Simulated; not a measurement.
Consider the ligand exchange at the In–C bond: `N[CH]([SiH3])[InH2]` + `CC=N` → `C/C=[N]\[InH2]` + `NC[SiH3]`.

Program: an electronic-structure code. Geometries: PBE0-D4/def2-TZVP. ΔE: electronic, gas phase. CCSD(T)/CBS adds triple-zeta CCSD(T) − MP2 to the extrapolated MP2 energy (def2 sets, frozen cores). DFT in def2-TZVPP. B3LYP here is the variant with VWN-RPA as its local correlation; programs differ in this. Elements past krypton have def2 core potentials. For In outer-core shells are correlated without core-valence functions, which leaves a few kJ/mol of doubt a bond. One conformer a species, not always the lowest.

`N[CH]([SiH3])[InH2]`:

Cartesian coordinates in Å:
```
N 0.895 1.473 0.077
C 0.267 0.214 0.479
Si 1.003 -1.224 -0.464
In -1.929 0.128 0.361
H 0.768 1.647 -0.912
H 0.500 2.268 0.562
H 0.506 0.018 1.532
H 2.481 -1.332 -0.313
H 0.708 -1.067 -1.919
H 0.362 -2.486 0.000
H -2.910 -1.094 1.095
H -2.652 1.454 -0.498
```

`CC=N`:

Z-matrix (Å, degrees):
```
C
C 1 1.493
H 1 1.092 2 111.6
H 1 1.094 2 110.3 3 -121.2
H 1 1.094 2 110.3 3 121.2
N 2 1.263 1 127.9 3 0.0
H 2 1.095 1 115.5 3 -180.0
H 6 1.023 2 110.6 1 0.0
```

`C/C=[N]\[InH2]`:

Cartesian coordinates in Å:
```
C 0.097 -1.488 0.445
C 0.467 -0.136 0.981
N 0.297 0.980 0.447
In -0.455 1.823 -1.237
H -0.587 -1.994 1.135
H -0.376 -1.406 -0.535
H 0.987 -2.119 0.365
H 0.948 -0.179 1.977
H 0.697 2.150 -2.463
H -2.075 2.370 -1.115
```

`NC[SiH3]`:

```xyz
10

N     1.200   -0.655   -0.649
C    -0.151   -0.688   -0.102
Si   -0.574    0.973    0.678
H     1.273    0.031   -1.390
H     1.459   -1.550   -1.046
H    -0.189   -1.436    0.697
H    -0.938   -0.966   -0.821
H    -0.379    2.055   -0.327
H     0.298    1.250    1.848
H    -1.998    0.984    1.112
```

```json
{"level": "B3LYP-D4", "ΔE (kJ/mol)": "-36.9"}
{"level": "r2SCANh", "ΔE (kJ/mol)": "-34.9"}
{"level": "r2SCAN0", "ΔE (kJ/mol)": "-34.1"}
{"level": "BHLYP", "ΔE (kJ/mol)": "-41.3"}
{"level": "MP2/def2-SVP", "ΔE (kJ/mol)": "-38.9"}
{"level": "MP2/def2-TZVPP", "ΔE (kJ/mol)": "-33.1"}
{"level": "CCSD/def2-TZVPP", "ΔE (kJ/mol)": "-33.6"}
{"level": "CCSD/CBS(def2)", "ΔE (kJ/mol)": "-33.3"}
```

(1) What does CCSD(T)/CBS give? (An estimate is asked.)

Largest T1 diagnostic among the species: 0.017.

## Answers

(1) The calculation gave: -32.8 kJ/mol. The listed levels differ from it by -4.1, -2.1, -1.3, -8.5, -6.1, -0.3, -0.8, -0.5 kJ/mol.

The D4 term adds +3.6 kJ/mol with B3LYP and +1.9 kJ/mol with PBE0; it sums over pairs of atoms, weighted by their polarisabilities, and B3LYP, whose exchange is more repulsive, gets the larger term. At CCSD(T), def2-SVP lies −4.9 kJ/mol from the extrapolated value and def2-TZVPP −0.4 kJ/mol.

CCSD(T)/CBS has its own doubt, a few kJ/mol and more with outer-core shells, so smaller differences from it don't rank the levels.

Wall-clock times of runs on species here (8 to 12 atoms): PBE0-D4/def2-TZVPP single point (4 runs), 1.1 to 3 s each; CCSD(T)/def2-SVP single point (4 runs), 0.8 to 7 s each; B3LYP-D4/def2-TZVPP single point (4 runs), 1.3 to 5.5 s each; PBE0-D4/def2-TZVP relaxation (4 runs), 18 to 38 s each; CCSD(T)/def2-TZVPP single point (4 runs), 12 s to 3.6 min each; PBE0-D4/def2-TZVP vibrational analysis (4 runs), 29 s to 2.8 min each. They ran on 2 to 4 threads of Arm Neoverse V2 or Intel Xeon 6975P-C (where recorded). Some hosts were shared, so the times are rough. The program was a development build.
